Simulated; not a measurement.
Z-matrix (Å, degrees):
```
C
N 1 1.1366
O 1 1.2398 2 174.94
H 3 0.9810 1 117.16 2 179.99
H 2 1.0111 4 165.71 3 179.94
```
Charge +2, spin multiplicity 2.

Computed with frozen-core CCSD(T)/cc-pVTZ // M06-2X/def2-TZVP. The geometry is that of the parent before the electron was removed.

```json
{
 "HF energy": "-167.39891 Ha",
 "MP2 correlation energy": "-0.50116 Ha"
}
```

Question: Estimate the CCSD correlation energy, the (T) correction, the total energy and the T1 diagnostic.

Answer: 
```json
{
 "CCSD correlation energy": "-0.52966 Ha",
 "(T) correction": "-0.02369 Ha",
 "CCSD(T) total energy": "-167.95225 Ha",
 "T1 diagnostic": "0.033"
}
```
